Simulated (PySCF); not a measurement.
Constitutional and geometric isomers with formula CH7BN2. Isolated molecules, 0 K electronic values unless said otherwise. One relaxed conformer stands for each flexible species; it need not be the lowest. Strings in code marks are SMILES.

Calculation: B3LYP-D3(BJ)/def2-TZVP run with PySCF. B3LYP has the VWN-RPA correlation part, as in Gaussian. Excitations are Tamm–Dancoff values on a coarser integration grid. The basis has no diffuse functions, so Rydberg states are missing or too high.

| species | T1 excitation (TDA) (eV) | HOMO–LUMO gap (eV) | HOMO (eV) | S1 excitation (TDA) (eV) | S1 oscillator strength |
|---|---|---|---|---|---|
| `NCBN` | [?] | 6.59 | [?] | 5.54 | 0.001 |
| `BC(N)N` | 3.81 | 5.07 | -6.68 | 4.04 | [?] |
| `CNBN` (C–N–B–N torsion 180°) | 5.66 | [?] | -6.22 | 5.89 | 0.002 |
| `BNCN` | 5.54 | 7.01 | [?] | 6.18 | 0.023 |

**Question.** Complete the blanks.

**Answer.** 
- `NCBN`, T1 excitation (TDA) (eV): 5.29
- `NCBN`, HOMO (eV): -6.25
- `BC(N)N`, S1 oscillator strength: 0.005
- `CNBN` (C–N–B–N torsion 180°), HOMO–LUMO gap (eV): 7.00
- `BNCN`, HOMO (eV): -7.06
